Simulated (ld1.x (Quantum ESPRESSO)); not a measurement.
# Scattering properties, ultrasoft potential for Co

ld1.x (Quantum ESPRESSO) 7.5 input, shortened:

```
&input
   title='Co', zed=27., rel=2, dft='PBE', iswitch=3,
   config='[Ar] 3d7 4s1.75 4p0.25', rel_dist='average'
 /
 &inputp
   pseudotype=3, tm=.true., lloc=-1, rcloc=0.95,
   nlcc=.true., new_core_ps=.true.
 /
6
4S  1  0   1.75   0.00  2.15  2.45  0.0
4S  1  0   0.00   0.70  2.15  2.45  0.0
4P  2  1   0.25   0.00  2.40  3.30  0.0
4P  2  1   0.00   0.45  2.40  3.30  0.0
3D  3  2   7.00   0.00  0.80  1.10  0.0
3D  3  2   0.00   1.85  0.80  1.10  0.0
 &test
   configts(1)='3d7 4s1.75 4p0.25'
 /
```

Open shells are filled in proportion to 2j + 1 (rel_dist='average').

The phase is arctan(r·u′/u) with u = r·R(r), unwrapped; energies in Ry, scanned from -3 to 5 Ry. A pole is an energy at which the radial function vanishes at the test radius. The pseudo phase is shifted by a multiple of π to meet the all-electron one at the reference energy, and phase errors are pseudo minus all-electron; the curves can meet again beyond the range given. Levels narrower than the energy grid can be missing from the lists of poles.

Q: For each channel, where are the poles, and over which energies does the pseudopotential scatter like the atom?

A:

| channel | radius (bohr) | reference energy (Ry) | poles, all-electron | poles, pseudo | unbroken range about the reference energy with phases within 0.05 rad | phase error 1 Ry above the reference energy (rad) |
| --- | --- | --- | --- | --- | --- | --- |
| s | 3.62 | -0.43 | -0.01, 3.61 | -0.01, 3.62 | the whole range | -0.000 |
| p1/2 | 3.62 | -0.11 | 0.63, 4.32 | 0.63, 4.20 | the whole range | +0.000 |
| p3/2 | 3.62 | -0.11 | 0.65, 4.37 | 0.65, 4.23 | the whole range | +0.000 |
| d3/2 | 3.62 | -0.65 | -0.63, 1.83 | -0.63, 1.83 | the whole range | +0.000 |
| d5/2 | 3.62 | -0.63 | -0.61, 1.84 | -0.61, 1.84 | the whole range | +0.000 |

Note: ghost states, extra bound levels that the all-electron valence spectrum of the same l lacks: p3/2 at -70.7 eV, p1/2 at -60.4 eV (s not tested). A true bound ghost makes a file unfit for plane-wave use. Its overlap operator is not positive definite in a basis up to 400 Ry (lowest eigenvalue s -0.04), so the file is unfit for use: the generalised eigenproblem breaks down once the basis is large enough, and its test numbers describe a broken file.

Phases in the p1/2 channel:

```json
{"E (Ry)": "-3.00", "all-electron": "1.403", "pseudo": "1.405"}
{"E (Ry)": "-2.76", "all-electron": "1.395", "pseudo": "1.396"}
{"E (Ry)": "-2.52", "all-electron": "1.386", "pseudo": "1.387"}
{"E (Ry)": "-2.28", "all-electron": "1.375", "pseudo": "1.376"}
{"E (Ry)": "-2.04", "all-electron": "1.362", "pseudo": "1.362"}
{"E (Ry)": "-1.80", "all-electron": "1.345", "pseudo": "1.346"}
{"E (Ry)": "-1.56", "all-electron": "1.325", "pseudo": "1.325"}
{"E (Ry)": "-1.32", "all-electron": "1.297", "pseudo": "1.297"}
{"E (Ry)": "-1.08", "all-electron": "1.256", "pseudo": "1.257"}
{"E (Ry)": "-0.84", "all-electron": "1.193", "pseudo": "1.193"}
{"E (Ry)": "-0.60", "all-electron": "1.075", "pseudo": "1.075"}
{"E (Ry)": "-0.36", "all-electron": "0.776", "pseudo": "0.776"}
{"E (Ry)": "-0.12", "all-electron": "-0.243", "pseudo": "-0.243"}
{"E (Ry)": "0.12", "all-electron": "-1.166", "pseudo": "-1.166"}
{"E (Ry)": "0.36", "all-electron": "-1.438", "pseudo": "-1.438"}
{"E (Ry)": "0.60", "all-electron": "-1.559", "pseudo": "-1.559"}
{"E (Ry)": "0.84", "all-electron": "-1.637", "pseudo": "-1.637"}
{"E (Ry)": "1.08", "all-electron": "-1.703", "pseudo": "-1.702"}
{"E (Ry)": "1.32", "all-electron": "-1.774", "pseudo": "-1.772"}
{"E (Ry)": "1.56", "all-electron": "-1.870", "pseudo": "-1.867"}
{"E (Ry)": "1.80", "all-electron": "-2.037", "pseudo": "-2.030"}
{"E (Ry)": "2.04", "all-electron": "-2.442", "pseudo": "-2.419"}
{"E (Ry)": "2.28", "all-electron": "-3.441", "pseudo": "-3.403"}
{"E (Ry)": "2.52", "all-electron": "-4.141", "pseudo": "-4.131"}
{"E (Ry)": "2.76", "all-electron": "-4.390", "pseudo": "-4.389"}
{"E (Ry)": "3.00", "all-electron": "-4.506", "pseudo": "-4.508"}
{"E (Ry)": "3.24", "all-electron": "-4.573", "pseudo": "-4.577"}
{"E (Ry)": "3.48", "all-electron": "-4.618", "pseudo": "-4.624"}
{"E (Ry)": "3.72", "all-electron": "-4.652", "pseudo": "-4.659"}
{"E (Ry)": "3.96", "all-electron": "-4.679", "pseudo": "-4.688"}
{"E (Ry)": "4.20", "all-electron": "-4.702", "pseudo": "-4.713"}
{"E (Ry)": "4.44", "all-electron": "-4.722", "pseudo": "-4.736"}
{"E (Ry)": "4.68", "all-electron": "-4.742", "pseudo": "-4.759"}
{"E (Ry)": "4.92", "all-electron": "-4.761", "pseudo": "-4.784"}
```

Time and hardware: the run behind this took 3.4 s of wall time on one thread (processor not recorded).
